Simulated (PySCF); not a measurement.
Someone meant to run PySCF with PBE/6-31G on C₂H₆Zn (SMILES [CH3][Zn][CH3]), singlet, geometry from GFN2-xTB (such geometries of metal compounds can be far from the true shape).

Here is a job for PySCF.
```python
from pyscf import gto, scf, dft

mol = gto.Mole()
mol.atom = '''
Zn   -0.00000000    0.00000000   -0.00000000
C     2.98895681    0.42923827   -2.40319773
H     4.32844651   -1.11804473   -2.23563329
H     4.02159129    2.16460642   -2.03096329
H     2.38500407    0.49507672   -4.36465164
C    -2.98895681   -0.42923827    2.40319773
H    -4.02159129   -2.16460642    2.03096329
H    -4.32844651    1.11804473    2.23563329
H    -2.38500407   -0.49507672    4.36465164
'''
mol.basis = '6-31g'
mol.charge = 0
mol.spin = 0
mol.verbose = 4
mol.build()

mf = dft.RKS(mol)
mf.xc = 'pbe'
mf.kernel()
```

What the program printed (banner, timings and long lists left out):

```
    J. P. Perdew, K. Burke, and M. Ernzerhof,  Phys. Rev. Lett. 77, 3865 (1996)
    J. P. Perdew, K. Burke, and M. Ernzerhof,  Phys. Rev. Lett. 78, 1396 (1997)
radial grids:
    Treutler-Ahlrichs [JCP 102, 346 (1995); DOI:10.1063/1.469408] (M4) radial grids

becke partition: Becke, JCP 88, 2547 (1988); DOI:10.1063/1.454033
pruning grids: <function nwchem_prune>
grids dens level: 3
symmetrized grids: False
atomic radii adjust function: <function treutler_atomic_radii_adjust>
small_rho_cutoff = 0
Set gradient conv threshold to 3.16228e-05
Initial guess from minao.
tot grids = 107728
init E= -1856.54573559604
  HOMO = -0.205351294040738  LUMO = -0.196855410562485  gap/eV = 0.23118
cycle= 1 E= -1857.4607060022  delta_E= -0.915  |g|= 0.317  |ddm|= 2.03
  HOMO = -0.264413018986688  LUMO = -0.257534009220819  gap/eV = 0.18719
cycle= 2 E= -1856.41711594913  delta_E= 1.04  |g|= 1.67  |ddm|= 1.94
  HOMO = -0.204235698280307  LUMO = -0.199540956894786  gap/eV = 0.12775
cycle= 3 E= -1857.490395267  delta_E= -1.07  |g|= 0.12  |ddm|= 1.48
  HOMO = -0.217945378237428  LUMO = -0.206385350930109  gap/eV = 0.31456
cycle= 4 E= -1857.45477210606  delta_E= 0.0356  |g|= 0.234  |ddm|= 1.15
  HOMO = -0.215959935887543  LUMO = -0.208181980986462  gap/eV = 0.21165
cycle= 5 E= -1857.50679334369  delta_E= -0.052  |g|= 0.0548  |ddm|= 0.464
  HOMO = -0.215628460910946  LUMO = -0.20906406196418  gap/eV = 0.17863
cycle= 6 E= -1857.51094798515  delta_E= -0.00415  |g|= 0.00552  |ddm|= 0.202
  HOMO = -0.215642482454448  LUMO = -0.209038954173697  gap/eV = 0.17969
cycle= 7 E= -1857.51094562779  delta_E= 2.36e-06  |g|= 0.00203  |ddm|= 0.00843
  HOMO = -0.215588352841954  LUMO = -0.209025359710939  gap/eV = 0.17859
cycle= 8 E= -1857.51091852298  delta_E= 2.71e-05  |g|= 0.00711  |ddm|= 0.0142
  HOMO = -0.215587435750975  LUMO = -0.209025299493744  gap/eV = 0.17856
cycle= 9 E= -1857.51095235578  delta_E= -3.38e-05  |g|= 0.000745  |ddm|= 0.0122
  HOMO = -0.215575199477247  LUMO = -0.209018398888815  gap/eV = 0.17842
cycle= 10 E= -1857.51095268235  delta_E= -3.27e-07  |g|= 0.000128  |ddm|= 0.00122
  HOMO = -0.2155746465794  LUMO = -0.209017623760956  gap/eV = 0.17843
cycle= 11 E= -1857.51095269199  delta_E= -9.64e-09  |g|= 6.05e-05  |ddm|= 0.000327
  HOMO = -0.21557290049978  LUMO = -0.209017019116546  gap/eV = 0.17839
cycle= 12 E= -1857.51095269638  delta_E= -4.38e-09  |g|= 5.03e-06  |ddm|= 0.000211
  HOMO = -0.21557304261  LUMO = -0.209017107547586  gap/eV = 0.17840
cycle= 13 E= -1857.51095269623  delta_E= 1.47e-10  |g|= 1.42e-05  |ddm|= 3.33e-05
  HOMO = -0.215573151022837  LUMO = -0.209017161703674  gap/eV = 0.17840
Extra cycle  E= -1857.5109520131  delta_E= 6.83e-07  |g|= 0.000999  |ddm|= 0.00165
SCF not converged.
SCF energy = -1857.5109520131
```

Find the mistake and give the fix.

Coordinates in bohr were typed where the program reads ångström. The run doesn't converge: `SCF not converged.`. Mend: convert the coordinates to ångström or declare the unit.
```diff
 mol.atom = '''
-Zn   -0.00000000    0.00000000   -0.00000000
-C     2.98895681    0.42923827   -2.40319773
-H     4.32844651   -1.11804473   -2.23563329
-H     4.02159129    2.16460642   -2.03096329
-H     2.38500407    0.49507672   -4.36465164
-C    -2.98895681   -0.42923827    2.40319773
-H    -4.02159129   -2.16460642    2.03096329
-H    -4.32844651    1.11804473    2.23563329
-H    -2.38500407   -0.49507672    4.36465164
+    Zn   -0.000000    0.000000   -0.000000
+    C     1.581688    0.227143   -1.271717
+    H     2.290515   -0.591644   -1.183046
+    H     2.128134    1.145460   -1.074739
+    H     1.262090    0.261983   -2.309674
+    C    -1.581688   -0.227143    1.271717
+    H    -2.128134   -1.145460    1.074739
+    H    -2.290515    0.591644    1.183046
+    H    -1.262090   -0.261983    2.309674
 '''
```
The mended run converges to -1858.45918 Eh.
